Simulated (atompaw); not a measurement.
LDA (PW92) PAW (atompaw) dataset for Ba (Z = 56), scalar-relativistic all-electron reference.

```
Element                 : barium
Generator               : atompaw 4.2.0.5
Type                    : PAW
Functional              : LDA (PW92)
Relativity              : scalar-relativistic
Frozen core             : [Kr] 4d10 5s2
Valence charge          : 8
Reference configuration : 5p6 5d0 6s1.5 6p0.5
Partial waves           : 6s (bound): rc 3.00 bohr; 6s channel at 3.7 Ry: rc 3.00 bohr; 5p (bound): rc 3.00 bohr; 6p (bound): rc 3.00 bohr; 5d (bound, empty): rc 3.00 bohr; 5d channel at 0.9 Ry: rc 3.00 bohr
Local potential         : troulliermartins scheme with l = 3 at 0 Ry, radius 1.95 bohr
Core correction         : smooth core density matched at 1.65 bohr
Augmentation charge     : besselshape compensation charge, radius 2.55 bohr; PAW radius 3.00 bohr; waves and projectors: custom rrkj vanderbiltortho
```

All-electron outer shells of the reference configuration (LDA (PW92), scalar-relativistic, ld1.x):

```tsv
shell	level (eV)	outermost node (bohr)	outermost maximum (bohr)
4d	-90.26	0.32	0.70
5s	-34.40	0.80	1.47
5p	-19.38	0.86	1.67
6s	-3.67	1.96	4.00
5d	-2.57	1.00	2.49
6p	-1.55	2.35	5.34
```

**Question.** Does the generator finish with these settings?

**Answer.** No. atompaw 4.2.0.5 stopped with "atompaw: The overlap operator has at least one negative eigenvalue!": the overlap operator built from these waves and projectors is not positive definite.

Cost: the atompaw run behind this lasted 4.7 s of wall time on one thread (processor not recorded).
